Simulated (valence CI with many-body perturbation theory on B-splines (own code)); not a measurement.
The numbers below are computed, except where a source is named.
Ra48+: magnetic and hyperfine properties of the levels

Level of theory: configuration interaction combined with many-body perturbation theory (CI+MBPT): four valence electrons over a frozen Dirac-Fock core [Kr], a basis of 7 s, 7 p, 8 d, 6 f, 4 g, 1 h functions for each j, with the one-electron correlation potential Σ1, the two-electron term Σ2, the three-electron term Σ3, Breit, model QED; selected CI, second order for the rest (own B-spline code, finite nucleus).

No measured spectrum was set against this ion. As an estimate, large intervals hold to a few tenths of a per cent, small ones and those within an open d or f shell to about a per cent. The list stops below the first excitations out of the core. Only levels of the ground parity were solved; by the run's estimate the other parity begins above the list, which can be wrong where configurations are misplaced.

A/g_I is the dipole constant over the nuclear g factor μ/I (μ in nuclear magnetons, uniformly magnetised nucleus), B/Q the quadrupole constant per barn. Both hold the static response of the core; the bare values leave it out. Large factors of s and p1/2 electrons are usually good to 5 to 10 %; those of open d and f shells near neutrality can be off by tens of per cent, and small factors of p3/2, d and f electrons come from cancelling terms and can be off by a factor of two or in sign, in half-filled shells by more. B is blank for J = 1/2, where it vanishes, and for nearly pure S terms. Energies count from the lowest level. Levels with J = 0 are left out.

Levels are named by their leading jj configuration (3d3/2^4 stands for four electrons in 3d with j = 3/2), which in mixed levels can hold well under half, so a name can repeat and another be missing. Letters in brackets count levels of one name in rising energy.

```csv
Level,E (cm⁻¹),g,A/g_I (MHz),A/g_I bare,B/Q (MHz/b),B/Q bare
(4d3/2^3 4d5/2) J=1,333980,1.495,-5960,-4070,9750,9360
(4d3/2^3 4d5/2) J=4,385490,1.058,33000,33000,1950,1550
(4d3/2^3 4d5/2) J=2,396730,1.186,22100,22700,35500,34300
(4d3/2^3 4d5/2) J=3,409070,1.104,29700,29900,28400,27400
(4d3/2^2 4d5/2^2) J=2 [a],703550,1.318,5900,6970,18300,17700
(4d3/2^2 4d5/2^2) J=4 [a],718330,1.140,26000,26300,-14400,-14100
(4d3/2^2 4d5/2^2) J=3 [a],723390,1.190,20100,20600,5190,4990
(4d3/2^2 4d5/2^2) J=5,741490,1.083,29600,29700,27800,26800
(4d3/2^2 4d5/2^2) J=6,756270,1.068,31800,31700,35400,34100
(4d3/2^2 4d5/2^2) J=1,759310,1.048,36100,36000,5820,5570
(4d3/2^2 4d5/2^2) J=3 [b],771130,1.054,34500,34400,6160,5950
(4d3/2^2 4d5/2^2) J=4 [b],776690,1.033,34100,33900,-7040,-6670
(4d3/2^2 4d5/2^2) J=2 [b],781920,1.070,31300,31300,16500,16000
(4d3/2^2 4d5/2^2) J=2 [c],832020,0.969,41900,41500,-5660,-5550
(4d3/2^2 4d5/2^2) J=4 [c],851410,1.176,22700,23200,52700,50900
(4d3/2^2 4d5/2^2) J=2 [d],901750,1.096,30800,30900,-21400,-20600
(4d3/2 4d5/2^3) J=4 [a],1088700,1.177,20800,21200,-32600,-31600
(4d3/2 4d5/2^3) J=3 [a],1092500,1.220,14900,15500,4300,4280
(4d3/2 4d5/2^3) J=1 [a],1112500,1.041,27800,27600,13100,12600
(4d3/2 4d5/2^3) J=5,1120900,1.137,25400,25700,-20700,-20100
(4d3/2 4d5/2^3) J=6,1125200,1.085,29200,29200,41700,40500
(4d3/2 4d5/2^3) J=2 [a],1150900,1.059,33400,33400,25900,24900
(4d3/2 4d5/2^3) J=3 [b],1159200,1.087,29400,29500,6160,6170
(4d3/2 4d5/2^3) J=1 [b],1215300,1.393,5320,6750,-22900,-22100
(4d3/2 4d5/2^3) J=3 [c],1217100,1.057,32100,32000,43900,42300
(4d3/2 4d5/2^3) J=4 [b],1221300,1.051,32400,32300,40800,39600
(4d3/2 4d5/2^3) J=2 [b],1233000,1.117,27400,27600,-57400,-55500
```

The run behind this took 85 s of wall time on one thread of Arm Neoverse N1. The host was shared with other jobs, which can slow a run.
